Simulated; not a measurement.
An input meant for the cluster Si₆O⁺ (charge 1, doublet).

```yaml
crystal:
  periodic: [false, false, false]
  atoms:
    - {symbol: O, position_ang: [2.027308, 0.857343, 0.483294]}
    - {symbol: Si, position_ang: [-1.251226, 0.610448, -1.493753]}
    - {symbol: Si, position_ang: [3.433275, 1.473493, 0.852206]}
    - {symbol: Si, position_ang: [-1.547676, 0.001810, 1.032728]}
    - {symbol: Si, position_ang: [-0.449200, -1.975569, -0.282660]}
    - {symbol: Si, position_ang: [0.470046, 0.151133, 0.016225]}
    - {symbol: Si, position_ang: [-2.682526, -1.118658, -0.608039]}
basis:
  gaussian: {orbitals: def2-mTZVPP}
total_charge: 1
magnetization: {spin_polarized: true, initial_magnetization: 1}
hamiltonian: {xc: {name: HF}}
correlation: {method: mp2, frozen_orbitals: {O: 9}}
scf: {omitted_lower_state_checks: [starts]}
output: {forces: true}
```

```sh
$ dft run in.yaml --threads 4 --pin off --events-out ev --progress --plain --max-ram 4787MiB
```

Question: Predict how the program answers.

Answer: The program refused the input. Frozen orbitals are typed for one element alone, and the program wants a count for each (the count typed has to fit that element's core, too).
```
Functional definition: HF
Error: "frozen_orbitals" has no count for Si
```

Run time: the run behind this (7 atoms in its input) lasted 0.05 s of wall time on 4 threads of Arm Neoverse V2. The host was shared, so the time is rough. The program was a development build.
